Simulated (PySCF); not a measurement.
PySCF was given this input:
```python
from pyscf import gto, scf, mp

mol = gto.Mole()
mol.atom = '''
    Si    0.00192852    0.00722659    1.06771357
    Cl    1.17861260    1.40733335   -0.45132240
    Cl   -1.18020079   -1.41328466   -0.42797112
'''
mol.basis = 'cc-pvdz'
mol.charge = -1
mol.spin = 1
mol.verbose = 4
mol.build()

mf = scf.UHF(mol)
mf.kernel()

pt = mp.MP2(mf)
pt.kernel()
print('E(MP2) = %.10f' % pt.e_tot)
```

Task: What does this run give for the SCF-reference HOMO energy, SCF-reference <S^2>, MP2 correlation energy, total energy?

Result: 
| Property | Result |
|---|---|
| SCF-reference HOMO energy | -2.56 eV |
| SCF-reference <S^2> | 0.777 |
| MP2 correlation energy | -0.3548 Eh |
| total energy | -1208.3937 Eh |

These values belong to the state on which the SCF converged, which isn't shown to be the lowest.
